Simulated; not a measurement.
The manganese ion Mn3+, 22 electrons, occupied as [Ar] 3d4.

Calculated with a radial shooting solver on a logarithmic mesh with Libxc functionals: Dirac Kohn-Sham, PBE, spin-unpolarised, spherical densities, finite nucleus; open shells fill j = l - 1/2 first; Fermi nuclear charge, rms radius 3.7057 fm.

Energy parts (eV):
total: -31463.088
kinetic: 31869.057
electron-nucleus: -74375.903
Hartree: 12431.964
exchange-correlation: -1388.205

Orbitals (lengths in bohr, moments of r in powers of bohr; <r^-3> diverges for s and p1/2):
\begin{tabular}{lrrrrrr}
orbital & occ. & eigenvalue (eV) & <r^4> & <r^-3> & <r^2> & <r> \\ \hline
1s1/2 & 2 & -6464.964 & 0.00006401 & - & 0.004988 & 0.06090 \\
2s1/2 & 2 & -780.7248 & 0.01487 & - & 0.09215 & 0.2792 \\
2p1/2 & 2 & -673.9291 & 0.01120 & - & 0.07398 & 0.2451 \\
2p3/2 & 4 & -663.5006 & 0.01166 & 409.0 & 0.07563 & 0.2480 \\
3s1/2 & 2 & -121.7568 & 1.079 & - & 0.8203 & 0.8439 \\
3p1/2 & 2 & -91.1031 & 1.441 & - & 0.9163 & 0.8835 \\
3p3/2 & 4 & -89.7967 & 1.495 & 51.60 & 0.9335 & 0.8919 \\
3d3/2 & 4 & -41.2423 & 4.128 & 4.816 & 1.366 & 1.044 \\
3d5/2 & 0 & -41.1013 & 4.177 & 4.744 & 1.374 & 1.047 \\
\end{tabular}

The highest occupied level is 3d3/2 at -41.242 eV. For comparison, the ionisation energy in NIST's Atomic Spectra Database is 51.2 eV (semi-empirical). In exact Kohn-Sham theory the highest level is minus the ionisation energy, but local and semilocal functionals leave it too shallow, through self-interaction and a potential that decays too fast; potentials with the right tail come closer. The density falls to 0.001 e/bohr^3 at r = 2.77 bohr. The electron density at the nucleus is 1.317e+04 e/bohr^3.

Beside tabulated values, note that spin-unpolarised runs miss the spin-polarisation part of the exchange energy of open shells.

Run time: the run behind this took 0.11 s (wall time) on one thread (processor not recorded).
